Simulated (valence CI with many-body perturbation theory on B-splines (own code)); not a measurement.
# Bk56+: magnetic and hyperfine properties of the levels

Calculated by relativistic CI+MBPT: five valence electrons over a frozen Dirac-Fock core [Kr], a basis of 7 s, 7 p, 8 d, 6 f, 4 g, 1 h functions for each j, with the one-electron correlation potential Σ1 (screened to all orders), the two-electron term Σ2, the three-electron term Σ3, Breit, model QED; selected single and double excitations, second order for the rest (own B-spline code, finite nucleus).

No measured spectrum was set against this ion. As an estimate, large intervals hold to a few tenths of a per cent, small ones and those within an open d or f shell to about a per cent. The list stops below the first excitations out of the core. Only levels of the ground parity were solved; by the run's estimate the other parity begins above the list, which can be wrong where configurations are misplaced.

A/g_I is the dipole constant over the nuclear g factor μ/I (μ in nuclear magnetons, uniformly magnetised nucleus), B/Q the quadrupole constant per barn. Both hold the static response of the core; the bare values leave it out. Large factors of s and p1/2 electrons are usually good to 5 to 10 %; those of open d and f shells near neutrality can be off by tens of per cent, and small factors of p3/2, d and f electrons come from cancelling terms and can be off by a factor of two or in sign, in half-filled shells by more. B is blank for J = 1/2, where it vanishes, and for nearly pure S terms. Energies count from the lowest level.

Levels are named by their leading jj configuration (3d3/2^4 stands for four electrons in 3d with j = 3/2), which in mixed levels can hold well under half, so a name can repeat and another be missing. Letters in brackets count levels of one name in rising energy.

| Level | E (cm⁻¹) | g | A/g_I (MHz) | A/g_I bare | B/Q (MHz/b) | B/Q bare |
| --- | --- | --- | --- | --- | --- | --- |
| (4d3/2^4 4d5/2) J=5/2 | 0 | 1.232 | 27900 | 29300 | 61500 | 59100 |
| (4d3/2^3 4d5/2^2) J=5/2 [a] | 545520 | 1.321 | 14500 | 16400 | 19100 | 18200 |
| (4d3/2^3 4d5/2^2) J=7/2 [a] | 597550 | 1.170 | 31700 | 32600 | 71300 | 69000 |
| (4d3/2^3 4d5/2^2) J=3/2 [a] | 605910 | 1.117 | 43400 | 44100 | 54400 | 52600 |
| (4d3/2^3 4d5/2^2) J=11/2 | 608250 | 1.091 | 43500 | 43900 | -9670 | -9960 |
| (4d3/2^3 4d5/2^2) J=9/2 | 631600 | 1.128 | 38200 | 38800 | 68200 | 65800 |
| (4d3/2^3 4d5/2^2) J=5/2 [b] | 649410 | 1.120 | 39700 | 40300 | -6850 | -6520 |
| (4d3/2^3 4d5/2^2) J=7/2 [b] | 667360 | 1.057 | 48400 | 48600 | -80100 | -77400 |
| (4d3/2^3 4d5/2^2) J=1/2 | 670480 | 1.711 | -27700 | -23100 |  |  |
| (4d3/2^3 4d5/2^2) J=3/2 [b] | 753810 | 0.809 | 78000 | 76600 | -76300 | -73800 |
| (4d3/2^2 4d5/2^3) J=5/2 [a] | 1136500 | 1.343 | 8030 | 10000 | 2360 | 2300 |
| (4d3/2^2 4d5/2^3) J=7/2 [a] | 1179400 | 1.210 | 26900 | 28100 | -1420 | -1380 |
| (4d3/2^2 4d5/2^3) J=11/2 | 1185400 | 1.094 | 42000 | 42400 | 579 | 588 |
| (4d3/2^2 4d5/2^3) J=9/2 [a] | 1192300 | 1.143 | 35700 | 36400 | -3780 | -3670 |
| (4d3/2^2 4d5/2^3) J=1/2 [a] | 1211600 | 0.411 | 133000 | 129000 |  |  |
| (4d3/2^2 4d5/2^3) J=13/2 | 1212600 | 1.068 | 45600 | 45900 | -13.4 | 12.6 |
| (4d3/2^2 4d5/2^3) J=3/2 [a] | 1220800 | 1.158 | 34400 | 35300 | 276 | 223 |
| (4d3/2^2 4d5/2^3) J=5/2 [b] | 1224200 | 1.019 | 51900 | 51800 | -3900 | -3730 |
| (4d3/2^2 4d5/2^3) J=9/2 [b] | 1252100 | 1.103 | 41100 | 41600 | 853 | 829 |
| (4d3/2^2 4d5/2^3) J=7/2 [b] | 1261700 | 0.983 | 56900 | 56600 | -2100 | -2030 |
| (4d3/2^2 4d5/2^3) J=3/2 [b] | 1268400 | 0.866 | 71800 | 70700 | 3930 | 3880 |
| (4d3/2^2 4d5/2^3) J=5/2 [c] | 1268500 | 1.053 | 47500 | 47600 | 3140 | 2980 |
| (4d3/2^2 4d5/2^3) J=1/2 [b] | 1297900 | 1.737 | -40300 | -35700 |  |  |
| (4d3/2^2 4d5/2^3) J=7/2 [c] | 1301900 | 1.028 | 51200 | 51200 | 1850 | 1770 |
| (4d3/2^2 4d5/2^3) J=9/2 [c] | 1341000 | 1.103 | 41100 | 41500 | 10900 | 10600 |
| (4d3/2^2 4d5/2^3) J=3/2 [c] | 1403900 | 1.179 | 31400 | 32400 | -9400 | -9140 |
| (4d3/2^2 4d5/2^3) J=5/2 [d] | 1427100 | 1.176 | 31500 | 32400 | 8250 | 8020 |

Time and hardware: the run behind this took 3 min of wall time on one thread of Arm Neoverse V2. The host was shared with other jobs.
